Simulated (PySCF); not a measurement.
The aim was a calculation of C5H7, charge -1, singlet, at a GFN2-xTB geometry with PySCF with HF/3-21G.

Input for PySCF:
```python
from pyscf import gto, scf

mol = gto.M(
    atom='''
C    -0.01580959    0.12662739    0.05851922
C    -0.09445740    0.80972329    1.36708915
C    -0.02035734   -0.71718537    1.28371884
C     0.75342229   -0.00950193   -1.22011613
C    -0.76468125    0.03212295   -1.22208507
H     0.90969779    1.23461570    1.64734522
H    -0.92247932   -1.29616663    1.51082773
H     0.88562822   -1.31644128    1.47810417
H     1.22867314   -0.95378861   -1.48683724
H     1.28263636    0.84950132   -1.62856106
H    -1.29088796   -0.88511873   -1.48542912
H    -1.24196831    0.91668013   -1.63820589
H    -1.24196831    0.91668013   -1.63820589
''',
    basis='3-21g',
    charge=-1,
    spin=0,
    verbose=4,
)

mf = scf.RHF(mol)
mf.kernel()
```

Output, abridged:

```
Traceback (most recent call last):
  File "input.py", line 3, in <module>
  File "site-packages/pyscf/gto/mole.py", line 119, in M
  File "site-packages/pyscf/gto/mole.py", line 2604, in build
  File "site-packages/pyscf/gto/mole.py", line 2392, in nelec
RuntimeError: Electron number 39 and spin 0 are not consistent
Note mol.spin = 2S = Nalpha - Nbeta, not 2S+1
```

Q: Diagnose this run.

A: The line of atom 12 was pasted twice. The program stops before any SCF cycle: `RuntimeError: Electron number 39 and spin 0 are not consistent`. Mend: delete the second copy.
```diff
     atom='''
-C    -0.01580959    0.12662739    0.05851922
-C    -0.09445740    0.80972329    1.36708915
-C    -0.02035734   -0.71718537    1.28371884
-C     0.75342229   -0.00950193   -1.22011613
-C    -0.76468125    0.03212295   -1.22208507
-H     0.90969779    1.23461570    1.64734522
-H    -0.92247932   -1.29616663    1.51082773
-H     0.88562822   -1.31644128    1.47810417
-H     1.22867314   -0.95378861   -1.48683724
-H     1.28263636    0.84950132   -1.62856106
-H    -1.29088796   -0.88511873   -1.48542912
-H    -1.24196831    0.91668013   -1.63820589
-H    -1.24196831    0.91668013   -1.63820589
+C    -0.015810    0.126627    0.058519
+C    -0.094457    0.809723    1.367089
+C    -0.020357   -0.717185    1.283719
+C     0.753422   -0.009502   -1.220116
+C    -0.764681    0.032123   -1.222085
+H     0.909698    1.234616    1.647345
+H    -0.922479   -1.296167    1.510828
+H     0.885628   -1.316441    1.478104
+H     1.228673   -0.953789   -1.486837
+H     1.282636    0.849501   -1.628561
+H    -1.290888   -0.885119   -1.485429
+H    -1.241968    0.916680   -1.638206
 ''',
```
The mended run converges to -192.11256 Eh.
